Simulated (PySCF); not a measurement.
Species: `Cc1cc(C#N)nnn1`. The columns A, B, C and D hold Mulliken, IAO, Hirshfeld and ESP-fitted charges (e) of one PBE0/pcSseg-1 density (PySCF), in a shuffled order. Coordinates in Å (GFN2-xTB); the density's dipole moment is (-4.44, 3.13, 1.29) D.

```json
{"atom": "C1", "x": "-2.142", "y": "0.177", "z": "0.288", "A": "-0.441", "B": "-0.155", "C": "-0.713", "D": "-0.109"}
{"atom": "C2", "x": "-0.757", "y": "-0.290", "z": "0.014", "A": "+0.163", "B": "+0.056", "C": "+1.112", "D": "+0.092"}
{"atom": "C3", "x": "0.352", "y": "0.555", "z": "0.097", "A": "-0.158", "B": "-0.077", "C": "-1.100", "D": "-0.023"}
{"atom": "C4", "x": "1.576", "y": "-0.043", "z": "-0.192", "A": "+0.091", "B": "+0.173", "C": "+1.226", "D": "+0.078"}
{"atom": "C5", "x": "2.783", "y": "0.708", "z": "-0.146", "A": "+0.144", "B": "+0.160", "C": "-0.104", "D": "+0.088"}
{"atom": "N6", "x": "3.728", "y": "1.352", "z": "-0.097", "A": "-0.186", "B": "-0.207", "C": "-0.271", "D": "-0.175"}
{"atom": "N7", "x": "1.648", "y": "-1.341", "z": "-0.523", "A": "-0.149", "B": "-0.258", "C": "-0.570", "D": "-0.090"}
{"atom": "N8", "x": "0.581", "y": "-2.046", "z": "-0.574", "A": "+0.002", "B": "+0.001", "C": "+0.081", "D": "-0.026"}
{"atom": "N9", "x": "-0.591", "y": "-1.569", "z": "-0.321", "A": "-0.166", "B": "-0.261", "C": "-0.551", "D": "-0.092"}
{"atom": "H10", "x": "-2.213", "y": "0.564", "z": "1.303", "A": "+0.169", "B": "+0.149", "C": "+0.190", "D": "+0.061"}
{"atom": "H11", "x": "-2.836", "y": "-0.648", "z": "0.163", "A": "+0.180", "B": "+0.151", "C": "+0.172", "D": "+0.060"}
{"atom": "H12", "x": "-2.405", "y": "0.984", "z": "-0.396", "A": "+0.169", "B": "+0.149", "C": "+0.189", "D": "+0.061"}
{"atom": "H13", "x": "0.272", "y": "1.597", "z": "0.366", "A": "+0.182", "B": "+0.119", "C": "+0.338", "D": "+0.075"}
```

Task: Which column most likely holds the ESP-fitted charges?

Result: C. Σ q r misses the density's dipole by 0.12 D (C), 0.97 D (A), 1.37 D (B), 2.33 D (D). Charges fitted to the outside potential are the only set here that is tied to the molecule's multipoles.

Task: And the Hirshfeld charges?

Result: D. The mean sizes are 0.079 e (D), 0.147 e (B), 0.169 e (A), 0.509 e (C), and Hirshfeld charges are commonly the smallest of these schemes.

As computed, A = IAO, B = Mulliken, C = ESP-fitted, D = Hirshfeld. Hydrogens on carbon: IAO +0.17 to +0.18, Mulliken +0.12 to +0.15, ESP-fitted +0.17 to +0.34, Hirshfeld +0.06 to +0.07 e.

The Hirshfeld scheme divides the density at each point in proportion to the densities of the neutral, spherically averaged free atoms. The IAO scheme projects the occupied orbitals on a minimal set of polarised atomic orbitals and counts the electrons in each atom's part of it.

Isolated species at its GFN2-xTB geometry, gas phase.

The PBE0/pcSseg-1 NMR shielding run behind this (13 atoms in its input) took 23 s of wall time on one thread of Arm Neoverse V2, with a peak memory of 0.85 GiB. The host was shared with other jobs, which can slow a run.
